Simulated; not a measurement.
Ionisation of neutral radon, [Rn], to [Hg] 6p5 as the strength of local exchange is varied. Method: scalar-relativistic Kohn-Sham, Slater X-alpha exchange (alpha = 2/3 is LDA exchange), no correlation, spin-unpolarised, spherical densities, finite nucleus; Fermi nuclear charge, rms radius 5.6915 fm; computed with a radial shooting solver on a logarithmic mesh with Libxc functionals.

alpha  E(Rn) (hartree)  exchange (hartree)  IE (eV)  -e of the level emptied (eV)  <r> of it (bohr)
0.591      -23480.6665           -352.2765    9.931                    6.018 (6p)             2.550
0.637      -23508.2883           -380.1497   10.406                    6.443 (6p)             2.522
0.667      -23526.3203           -398.3631   10.721                    6.727 (6p)             2.504
0.71       -23552.1908           -424.5174   11.180                    7.141 (6p)             2.480
0.716      -23555.8029           -428.1714   11.244                    7.200 (6p)             2.476
0.72       -23558.2113           -430.6080   11.287                    7.239 (6p)             2.474
0.812      -23613.6733           -486.7864   12.301                    8.162 (6p)             2.424
0.833      -23626.3516           -499.6463   12.537                    8.378 (6p)             2.414

NIST Atomic Spectra Database: 10.749 eV (measured). The Delta-SCF value meets it near alpha = 0.67. Spin polarisation and multiplet splitting are left out, so open shells lie too high by an amount that depends on their filling. Spin-orbit splitting is averaged out at the scalar-relativistic level.

Beside tabulated values, note that spin-unpolarised runs miss the spin-polarisation part of the exchange energy of open shells, and scalar-relativistic runs lack spin-orbit coupling.

Time and hardware: 16 timed runs behind this took 0.16 to 0.18 s of wall time each (median 0.18 s), on one thread (processor not recorded).
